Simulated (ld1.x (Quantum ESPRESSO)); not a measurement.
## Logarithmic derivatives: polonium (Po), TM semilocal

```
Element                 : polonium
Generator               : ld1.x (Quantum ESPRESSO) 7.5
Type                    : norm-conserving Troullier–Martins (semilocal form)
Functional              : PBE
Relativity              : scalar-relativistic
Frozen core             : [Xe] 4f14 5d10
Valence charge          : 6
Reference configuration : 6s2 6p2 (charge +2)
Partial waves           : 6p (bound): rc 1.60 bohr; 6s (bound): rc 1.85 bohr
Local potential         : the s channel
Core correction         : a·sin(br)/r model core inside 1.20 bohr
```

The phase is arctan(r·u′/u) with u = r·R(r), unwrapped; energies in Ry, scanned from -4 to 5 Ry. A pole is an energy at which the radial function vanishes at the test radius. The pseudo phase is shifted by a multiple of π to meet the all-electron one at the reference energy, and phase errors are pseudo minus all-electron; the curves can meet again beyond the range given. Levels narrower than the energy grid can be missing from the lists of poles.

```csv
channel,radius (bohr),reference energy (Ry),"poles, all-electron","poles, pseudo",unbroken range about the reference energy with phases within 0.05 rad,phase error 1 Ry above the reference energy (rad)
s,1.99,-2.50,1.34,1.05,below 3.3,-0.004
p,1.99,-1.55,4.34,-0.01,below -1.1,-0.237
```

Phases in the s channel:

```tsv
E (Ry)	all-electron	pseudo
-4.00	0.884	0.878
-3.76	0.773	0.766
-3.52	0.619	0.612
-3.28	0.406	0.400
-3.04	0.124	0.120
-2.80	-0.204	-0.205
-2.56	-0.518	-0.518
-2.32	-0.770	-0.770
-2.08	-0.956	-0.957
-1.84	-1.089	-1.092
-1.60	-1.188	-1.191
-1.36	-1.262	-1.267
-1.12	-1.320	-1.325
-0.88	-1.366	-1.372
-0.64	-1.404	-1.411
-0.40	-1.435	-1.443
-0.16	-1.462	-1.471
0.08	-1.485	-1.495
0.32	-1.505	-1.517
0.56	-1.523	-1.536
0.80	-1.539	-1.554
1.04	-1.554	-1.570
1.28	-1.568	-1.585
1.52	-1.580	-1.600
1.76	-1.592	-1.614
2.00	-1.604	-1.629
2.24	-1.615	-1.643
2.48	-1.625	-1.657
2.72	-1.636	-1.671
2.96	-1.646	-1.687
3.20	-1.656	-1.703
3.44	-1.666	-1.720
3.68	-1.677	-1.740
3.92	-1.687	-1.762
4.16	-1.698	-1.787
4.40	-1.710	-1.817
4.64	-1.722	-1.853
4.88	-1.735	-1.898
```

The calculation behind this took 2.3 s (wall time) on one thread (processor not recorded).
